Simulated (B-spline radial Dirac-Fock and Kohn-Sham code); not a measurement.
# Ionisation of each subshell: Es³⁺

System: einsteinium as Es³⁺, [Rn] 5f10, inside a Watson sphere of charge -3 and radius 3 Å (a model of the Madelung potential; inside it an electron's potential energy is raised by 14.4 eV); nuclear rms radius 5.8505 fm (A = 252).

The run's input, task.json:

```json
{"items": [{
  "Z": 99,
  "q": 3,
  "cfg": [[1, 0, 2], [2, 0, 2], [2, 1, 6], [3, 0, 2], [3, 1, 6], [3, 2, 10], [4, 0, 2], [4, 1, 6], [4, 2, 10], [4, 3, 14], [5, 0, 2], [5, 1, 6], [5, 2, 10], [5, 3, 10], [6, 0, 2], [6, 1, 6]],
  "A": 252,
  "rrms": 5.8505,
  "watson": [-3, 3.0],
  "do": ["binding"]
}]}
```

Command: `python xray_run.py task.json out`

Model: multi-electron Dirac-Fock with separately optimised hole states, Breit and Lamb-shift corrections added in first order. Program: a radial atomic solver. Correlation and solid-state effects are left out. Energies are counted from the vacuum level.

All terms are in eV, carry their sign (relaxation lowers the binding energy) and add up to the binding energy; ⟨r⟩ is the mean radius of the orbital in the initial state.

```
subshell  −ε (Koopmans)  relaxation    Gaunt  retardation  self-energy  vacuum polarisation  binding energy  ⟨r⟩ (bohr)
      1s       139484.2     -112.93  -689.45        67.19      -463.37               129.65        138415.3       0.012
      2s        27021.6      -67.99   -87.40         7.01       -79.90                21.86         26815.1       0.050
   2p1/2        26101.8      -74.41  -146.27        12.98       -10.18                 3.38         25887.3       0.040
   2p3/2        20547.2      -66.69   -88.69        22.06        -7.47                -0.61         20405.8       0.052
      3s         7081.4      -39.50   -17.94         1.50       -18.79                 5.19          7011.9       0.131
   3p1/2         6660.8      -41.32   -29.69         2.10        -2.92                 0.89          6589.9       0.123
   3p3/2         5344.8      -37.04   -17.46         4.58        -2.06                -0.19          5292.6       0.143
   3d3/2         4694.3      -41.07   -13.19         1.34         1.09                -0.22          4642.3       0.123
   3d5/2         4441.3      -39.72    -9.32         1.46         0.47                -0.20          4393.9       0.129
      4s         1939.1      -19.53    -4.33         0.37        -5.15                 1.43          1911.9       0.284
   4p1/2         1743.7      -19.80    -7.24         0.48        -0.71                 0.24          1716.7       0.281
   4p3/2         1384.0      -17.53    -3.82         1.14        -0.49                -0.07          1363.2       0.318
   4d3/2         1076.2      -17.98    -2.31         0.19         0.33                -0.07          1056.3       0.312
   4d5/2         1011.6      -17.34    -1.36         0.23         0.17                -0.06           993.2       0.323
   4f5/2          605.9      -18.59    -0.09        -0.11         0.31                -0.05           587.4       0.307
   4f7/2          588.3      -18.22     0.35        -0.10         0.24                -0.05           570.5       0.312
      5s          472.3       -8.45    -1.02         0.08        -1.35                 0.38           461.9       0.582
   5p1/2          390.1       -8.12    -1.66         0.10        -0.16                 0.06           380.3       0.601
   5p3/2          298.6       -6.76    -0.78         0.26        -0.10                -0.02           291.2       0.678
   5d3/2          175.7       -5.87    -0.32         0.02         0.09                -0.02           169.6       0.745
   5d5/2          161.7       -5.47    -0.12         0.03         0.06                -0.02           156.2       0.773
      5f          27.04       -3.05     0.14        -0.03         0.05                -0.01           24.15       1.093
      6s          83.97       -1.59    -0.19         0.01        -0.28                 0.08           82.00       1.284
   6p1/2          56.71       -1.34    -0.28         0.01        -0.03                 0.01           55.09       1.406
   6p3/2          40.44       -0.82    -0.11         0.04        -0.01                -0.01           39.54       1.641
```

For the deepest level, K (1s), the Breit terms make up -0.450 % of the binding energy, QED -0.241 % and orbital relaxation -0.082 %.

Values without a named source are computed, but for edge energies of neutral atoms, which are taken from tables.
